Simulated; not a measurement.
All-electron atom: Md12+ in [Hg] 5f7 6p2. All-electron calculation, scalar-relativistic Kohn-Sham, PBEsol, spin-polarised, spherical densities, finite nucleus; open shells are filled with parallel spins first (spin-orbit coupling, left out, can overturn this in heavy ions); Fermi nuclear charge, rms radius 5.89 fm (estimated from 0.836 A^(1/3) + 0.57 fm). Program: a radial shooting solver on a logarithmic mesh with Libxc functionals.

Normalised radial functions P(r) = r R(r), r in bohr:

r	5d down	5f up	5f down
0.002064	0.0003	0.0000	0.0000
0.002753	0.0007	0.0000	0.0000
0.003642	0.0014	0.0000	0.0000
0.004858	0.0029	0.0000	0.0000
0.006479	0.0060	0.0001	0.0001
0.008573	0.0122	0.0002	0.0002
0.01143	0.0249	0.0005	0.0005
0.01513	0.0483	0.0013	0.0013
0.02018	0.0923	0.0035	0.0035
0.02691	0.1673	0.0091	0.0092
0.03561	0.2781	0.0222	0.0224
0.0475	0.4235	0.0524	0.0528
0.06335	0.5541	0.1144	0.1154
0.08382	0.5681	0.2223	0.2243
0.1118	0.3397	0.3878	0.3911
0.1479	-0.1445	0.5663	0.5710
0.1973	-0.6763	0.6620	0.6667
0.2631	-0.7704	0.5171	0.5193
0.3482	-0.1691	0.0718	0.0684
0.4643	0.8137	-0.5712	-0.5801
0.6144	1.3845	-1.0718	-1.0794
0.8195	1.2047	-1.1848	-1.1838
1.093	0.6300	-0.9000	-0.8924
1.446	0.2031	-0.4784	-0.4758
1.929	0.0340	-0.1563	-0.1601
2.572	0.0025	-0.0276	-0.0295
3.404	0.0001	-0.0023	-0.0026

5d down: eigenvalue -350.25 eV, 2 radial nodes at r = 0.137, 0.367 bohr, <r> = 0.707 bohr, 90 % of the charge inside 1.02 bohr. 5f up: eigenvalue -210.91 eV, 1 radial node at r = 0.360 bohr, <r> = 0.866 bohr, 90 % of the charge inside 1.29 bohr. 5f down (empty): eigenvalue -203.79 eV, 1 radial node at r = 0.360 bohr, <r> = 0.864 bohr, 90 % of the charge inside 1.29 bohr.

Run time: the run behind this took 0.3 s on one thread (processor not recorded).
